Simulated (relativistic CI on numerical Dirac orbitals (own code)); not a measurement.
**Ra XLI: sensitivity of the levels to the model**

Base calculation: Dirac-Coulomb-Breit CI, orbitals from a KLI potential per configuration, model QED, unscaled Slater integrals.

Configurations in the expansion (outside the closed core [Ar] 3d10): 4s²4p⁶4d¹⁰4f², 4s²4p⁶4d⁹4f³, 4s²4p⁶4d¹⁰4f5s, 4s²4p⁵4d¹⁰4f³, 4s²4p⁶4d¹⁰4f5p, 4s²4p⁶4d¹⁰5s², 4s4p⁶4d¹⁰4f³, 4s²4p⁶4d¹⁰5s5p, 4s²4p⁶4d¹⁰4f5d, 4s²4p⁶4d⁹4f²5s, 4s²4p⁶4d¹⁰5p², 4s²4p⁶4d¹⁰5s5d, 4s²4p⁶4d⁹4f5s², 4s²4p⁶4d¹⁰4f5f, 4s²4p⁶4d⁹4f²5p, 4s²4p⁶4d¹⁰5p5d. Levels of other configurations are missing.

Variants: (1) Breit term removed; (2) one mean potential for all configurations. Shifts of the energy above 4s²4p⁶4d¹⁰4f² ³H4, in cm⁻¹, for the lowest level and the first level of each name with at least 55 % of one term (blank where a level changes its place among those of its configuration and J or its character, or is not in the variant):

```csv
Level,Base,Δ(1),Δ(2)
4s²4p⁶4d¹⁰4f² ³H4,0,0,0
4s²4p⁶4d¹⁰4f² ³F2,32317,-1013,-5
4s²4p⁶4d¹⁰4f² ³H5,86464,+3676,-144
4s²4p⁶4d¹⁰4f² ³F3,106241,+2470,-142
4s²4p⁶4d¹⁰4f² ³P0,121191,-1947,-11
4s²4p⁶4d¹⁰4f² ³H6,139487,+5803,-181
4s²4p⁶4d¹⁰4f² ³P1,177279,+901,-136
4s²4p⁶4d¹⁰4f² ³F4,198913,+6372,-289
4s²4p⁶4d¹⁰4f² ¹I6,206372,+6882,-252
4s²4p⁶4d¹⁰4f² ¹S0,354713,+2935,-265
4s²4p⁶4d⁹4f³ ⁵G°2,2165806,+4422,-263
4s²4p⁶4d⁹4f³ ⁵D°0,2238230,+3840,-101
```

At this charge energies of transitions that change n are usually good to better than 1 %, and those within a shell (Δn = 0) to a few per cent. Terms inside the open d or f shell come out 10 to 20 % too wide with unscaled integrals.

Ionisation energy from the two ground configurations alone: base 1801.78 eV; Breit term removed 1802.18 eV. The NIST ASD value (theoretical) is 1820 eV.

LS names give the leading component of a level, which can be under half, so a name can repeat, a term be missing and a line seem to break the LS rules.

Run times: 3 timed runs behind this needed 2.3 to 3.4 s of wall time each, on one thread (processor not recorded).
